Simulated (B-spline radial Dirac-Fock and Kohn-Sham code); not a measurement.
Core and valence levels of Hs⁷⁸⁺

System: the Hs⁷⁸⁺ ion, [Ar] 3d10 4s2 (predicted ground configuration); nuclear rms radius 5.9666 fm (A = 269).

Input of the calculation (task.json; shells as n, l, electrons):

```json
{"items": [{
  "Z": 108,
  "q": 78,
  "cfg": [[1, 0, 2], [2, 0, 2], [2, 1, 6], [3, 0, 2], [3, 1, 6], [3, 2, 10], [4, 0, 2]],
  "A": 269,
  "rrms": 5.9666,
  "do": ["binding"]
}]}
```

Launch: `python xray_run.py task.json out`

The computed values come from an atomic code on a B-spline grid: relaxed Dirac-Fock hole states (ΔSCF) with Breit and QED corrections and a finite nucleus. Correlation and solid-state effects are left out. Energies are counted from the vacuum level.

All terms are in eV, carry their sign (relaxation lowers the binding energy) and add up to the binding energy; ⟨r⟩ is the mean radius of the orbital in the initial state.

```
subshell  −ε (Koopmans)  relaxation    Breit      QED  binding energy  ⟨r⟩ (bohr)
       K       180250.3      -70.06  -853.07  -461.31        178865.9       0.011
      L1        40686.4      -24.39  -118.29   -86.22         40457.5       0.043
      L2        39671.9      -30.89  -196.39   -15.65         39428.9       0.034
      L3        30785.7      -21.85   -89.02   -13.06         30661.7       0.046
      M1        14715.1       -4.29   -28.21   -20.60         14662.0       0.112
      M2        14255.1       -5.49   -45.55    -4.48         14199.6       0.104
      M3        12015.2       -3.47   -20.18    -4.21         11987.3       0.124
      M4        11354.2       -5.18   -19.47     0.90         11330.5       0.106
      M5        10948.4       -4.38   -13.46     0.01         10930.5       0.112
      N1         7252.3       -0.44   -10.05    -7.18          7234.6       0.222
```

For the deepest level, K (1s), the Breit terms make up -0.477 % of the binding energy, QED -0.258 % and orbital relaxation -0.039 %.

Spin-orbit splittings: 2p 8767.2 eV, 3p 2212.3 eV, 3d 399.9 eV.

Going to the tabulated ground configuration of the next ion removes an electron from N1 (4s), computed at 7234.6 eV. NIST lists 7230 ± 120 eV as the ionisation energy of this species (theoretical), -4.60 eV from the computed value, within the stated uncertainty.
